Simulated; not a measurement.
Cl2Cu, doublet, geometry from GFN2-xTB (such geometries of metal compounds can be far from the true shape).

The input:
Input:
```yaml
crystal:
  periodic: [false, false, false]
  atoms:
    - {symbol: Cu, position_ang: [0.00000000, 0.00000000, 0.00000000]}
    - {symbol: Cl, position_ang: [-0.00000000, -0.00000000, -2.03485924]}
    - {symbol: Cl, position_ang: [0.00000000, 0.00000000, 2.03485924]}
basis:
  gaussian:
    orbitals: 6-31G
hamiltonian:
  xc: cam_b3lyp
magnetization: {spin_polarized: true, initial_magnetization: 1}
```

What <S^2> does CAM-B3LYP/6-31G give?

0.752

What is the computed number of basis functions (CAM-B3LYP/6-31G)?

55

Estimate the total energy that CAM-B3LYP/6-31G returns for this input.

-5121.481674 Ry
